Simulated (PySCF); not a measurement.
PySCF input (BP86/def2-TZVPD):

```python
from pyscf import gto, scf, dft

mol = gto.M(
    atom='''
    Ca    0.00000000    0.00000000    0.00000000
    O     0.00000000    0.00000000    2.03878289
    O    -0.00000000   -0.00000000   -2.03878289
    H     0.00000000    0.00000000    2.99386893
    H    -0.00000000   -0.00000000   -2.99386893
    ''',
    basis='def2-tzvpd',
    charge=0,
    spin=0,
    verbose=4,
)

mf = dft.RKS(mol, xc='bp86').density_fit(auxbasis='def2-universal-jkfit')
mf.grids.level = 3
mf.conv_tol = 1e-9
mf.max_cycle = 100
mf.max_memory = 1500
mf.kernel()
if not mf.converged:
    mf = mf.newton()
    mf.kernel(mf.make_rdm1())
mf.analyze()
```

Output:

```
PySCF version 2.14.0

[INPUT] verbose = 4
[INPUT] num. atoms = 5
[INPUT] num. electrons = 38
[INPUT] charge = 0
[INPUT] spin (= nelec alpha-beta = 2S) = 0
[INPUT] symmetry False subgroup None
[INPUT] Mole.unit = angstrom
[INPUT] Symbol           X                Y                Z      unit          X                Y                Z       unit  Magmom
[INPUT]  1 Ca     0.000000000000   0.000000000000   0.000000000000 AA    0.000000000000   0.000000000000   0.000000000000 Bohr   0.0
[INPUT]  2 O      0.000000000000   0.000000000000   2.038782890000 AA    0.000000000000   0.000000000000   3.852741289549 Bohr   0.0
[INPUT]  3 O      0.000000000000   0.000000000000  -2.038782890000 AA    0.000000000000   0.000000000000  -3.852741289549 Bohr   0.0
[INPUT]  4 H      0.000000000000   0.000000000000   2.993868930000 AA    0.000000000000   0.000000000000   5.657592330545 Bohr   0.0
[INPUT]  5 H      0.000000000000   0.000000000000  -2.993868930000 AA    0.000000000000   0.000000000000  -5.657592330545 Bohr   0.0

nuclear repulsion = 109.069418662339
number of shells = 52
number of NR pGTOs = 205
number of NR cGTOs = 134
basis = def2-tzvpd
ecp = {}

******** <class 'pyscf.df.df_jk.DFRKS'> ********
method = DFRKS
initial guess = minao
damping factor = 0
level_shift factor = 0
DIIS = <class 'pyscf.scf.diis.CDIIS'>
diis_start_cycle = 1
diis_space = 8
diis_damp = 0
SCF conv_tol = 1e-09
SCF conv_tol_grad = None
SCF max_cycles = 100
direct_scf = False
XC library pyscf.dft.libxc version 7.1.2
    S. Lehtola, C. Steigemann, M. J. T. Oliveira, and M. A. L. Marques,  SoftwareX 7, 1–5 (2018)
XC functionals = bp86
    A. D. Becke,  Phys. Rev. A 38, 3098 (1988)
    J. P. Perdew,  Phys. Rev. B 33, 8822 (1986)
    J. P. Perdew,  Phys. Rev. B 34, 7406–7406 (1986)
radial grids:
    Treutler-Ahlrichs [JCP 102, 346 (1995); DOI:10.1063/1.469408] (M4) radial grids

becke partition: Becke, JCP 88, 2547 (1988); DOI:10.1063/1.454033
pruning grids: <function nwchem_prune>
grids dens level: 3
symmetrized grids: False
atomic radii adjust function: <function treutler_atomic_radii_adjust>
small_rho_cutoff = 0
Set gradient conv threshold to 3.16228e-05
Initial guess from minao.
tot grids = 68208
init E= -829.3310134174
  HOMO = -0.434868533657883  LUMO = -0.131091214352438  gap/eV = 8.26620
cycle= 1 E= -829.052696316747  delta_E= 0.278  |g|= 1.51  |ddm|= 2.28

WARN: HOMO -0.00627741978419835 == LUMO -0.00627741978414166

[...]
cycle= 10 E= -829.489293700543  delta_E= -5.2e-10  |g|= 1.79e-06  |ddm|= 2.74e-05
  HOMO = -0.21125866744275  LUMO = -0.058154248613647  gap/eV = 4.16618
Extra cycle  E= -829.489293700542  delta_E= 7.96e-13  |g|= 1.9e-06  |ddm|= 3.7e-06
converged SCF energy = -829.489293700542
**** SCF Summaries ****
Total Energy =                        -829.489293700541793
Nuclear Repulsion Energy =             109.069418662338762
One-electron Energy =                -1356.388750054910815
Two-electron Energy =                  417.830037692030260
Two-electron Coulomb Energy =          472.090621399015902
DFT Exchange-Correlation Energy =      -54.260583706985614
HOMO-LUMO gap [eV] =                     4.166183442126487
**** MO energy ****
MO #1   energy= -144.352038386273  occ= 2
MO #2   energy= -18.6960814559526  occ= 2
MO #3   energy= -18.6960747744879  occ= 2
MO #4   energy= -15.0120797150581  occ= 2
MO #5   energy= -12.2137842241469  occ= 2
MO #6   energy= -12.2137842236748  occ= 2
MO #7   energy= -12.2098258057745  occ= 2
MO #8   energy= -1.63197474246181  occ= 2
MO #9   energy= -0.958556513070921 occ= 2
MO #10  energy= -0.956922003719886 occ= 2
MO #11  energy= -0.956922002692277 occ= 2
MO #12  energy= -0.813909823530241 occ= 2
MO #13  energy= -0.794600525337841 occ= 2
MO #14  energy= -0.380777828454137 occ= 2
MO #15  energy= -0.339270539016676 occ= 2
MO #16  energy= -0.221797652034465 occ= 2
MO #17  energy= -0.22179765182635  occ= 2
MO #18  energy= -0.211258667636813 occ= 2
MO #19  energy= -0.21125866744275  occ= 2
MO #20  energy= -0.058154248613647 occ= 0
MO #21  energy= -0.00101344227908835 occ= 0
MO #22  energy= -0.00101342594597159 occ= 0
MO #23  energy= 0.00564434737501214 occ= 0
MO #24  energy= 0.0103362166005113 occ= 0
MO #25  energy= 0.0103362180852172 occ= 0
MO #26  energy= 0.0198673033195525 occ= 0
MO #27  energy= 0.0518597458777945 occ= 0
MO #28  energy= 0.0518597460936563 occ= 0
MO #29  energy= 0.0693360958737975 occ= 0
MO #30  energy= 0.0852327160402187 occ= 0
MO #31  energy= 0.0852327161301913 occ= 0
MO #32  energy= 0.0928783594433697 occ= 0
MO #33  energy= 0.121056836280963  occ= 0
MO #34  energy= 0.121056837521864  occ= 0
MO #35  energy= 0.126517101622081  occ= 0
MO #36  energy= 0.143373519594705  occ= 0
MO #37  energy= 0.14337351968347   occ= 0
MO #38  energy= 0.146754564422777  occ= 0
MO #39  energy= 0.197279267232717  occ= 0
MO #40  energy= 0.197279315882528  occ= 0
MO #41  energy= 0.199210682210764  occ= 0
MO #42  energy= 0.245417827144892  occ= 0
MO #43  energy= 0.24762491024593   occ= 0
MO #44  energy= 0.247624910618719  occ= 0
MO #45  energy= 0.271550394129561  occ= 0
MO #46  energy= 0.309145739297623  occ= 0
MO #47  energy= 0.309903104108106  occ= 0
MO #48  energy= 0.309903104458889  occ= 0
MO #49  energy= 0.322372431094172  occ= 0
MO #50  energy= 0.325283521892658  occ= 0
MO #51  energy= 0.32528352210851   occ= 0
MO #52  energy= 0.33747534534098   occ= 0
MO #53  energy= 0.337476234650513  occ= 0
MO #54  energy= 0.383968032062367  occ= 0
MO #55  energy= 0.42017247427331   occ= 0
MO #56  energy= 0.426335398212496  occ= 0
MO #57  energy= 0.426336069484401  occ= 0
MO #58  energy= 0.521895087549307  occ= 0
MO #59  energy= 0.521895088210279  occ= 0
MO #60  energy= 0.54442468223129   occ= 0
MO #61  energy= 0.561523237932959  occ= 0
MO #62  energy= 0.579603963997855  occ= 0
MO #63  energy= 0.579603964174186  occ= 0
MO #64  energy= 0.643500266063217  occ= 0
MO #65  energy= 0.643500266394708  occ= 0
MO #66  energy= 0.730049142450866  occ= 0
MO #67  energy= 0.783767606980446  occ= 0
MO #68  energy= 0.783767607248487  occ= 0
MO #69  energy= 0.795386012989408  occ= 0
MO #70  energy= 0.904908991370314  occ= 0
MO #71  energy= 0.939137870616401  occ= 0
MO #72  energy= 0.976239220359364  occ= 0
MO #73  energy= 0.976239220497477  occ= 0
MO #74  energy= 1.09858184038672   occ= 0
MO #75  energy= 1.11467648016956   occ= 0
MO #76  energy= 1.28854980753257   occ= 0
MO #77  energy= 1.28854983766761   occ= 0
MO #78  energy= 1.43420605695625   occ= 0
MO #79  energy= 1.48697971234497   occ= 0
MO #80  energy= 1.48697971274674   occ= 0
MO #81  energy= 1.5438210157207    occ= 0
MO #82  energy= 1.61773938307826   occ= 0
MO #83  energy= 1.61773938320181   occ= 0
MO #84  energy= 1.65476331748909   occ= 0
MO #85  energy= 1.65476331754964   occ= 0
MO #86  energy= 1.67661668493963   occ= 0
MO #87  energy= 1.67661801924713   occ= 0
MO #88  energy= 1.71211782496017   occ= 0
MO #89  energy= 1.71211911266874   occ= 0
MO #90  energy= 1.74462495046418   occ= 0
MO #91  energy= 2.0030134695148    occ= 0
MO #92  energy= 2.08504217658546   occ= 0
MO #93  energy= 2.08504217678261   occ= 0
MO #94  energy= 2.17944123266623   occ= 0
MO #95  energy= 2.17944123292681   occ= 0
MO #96  energy= 2.18634311843017   occ= 0
MO #97  energy= 2.52262083506371   occ= 0
MO #98  energy= 2.71613695017057   occ= 0
MO #99  energy= 2.71613695033711   occ= 0
MO #100 energy= 2.75889841151918   occ= 0
MO #101 energy= 2.83223852202271   occ= 0
MO #102 energy= 2.83223852214188   occ= 0
MO #103 energy= 2.84978253426506   occ= 0
MO #104 energy= 2.96380325648184   occ= 0
MO #105 energy= 3.28839297014348   occ= 0
MO #106 energy= 3.3602320303001    occ= 0
MO #107 energy= 3.90233084657724   occ= 0
[...]
```
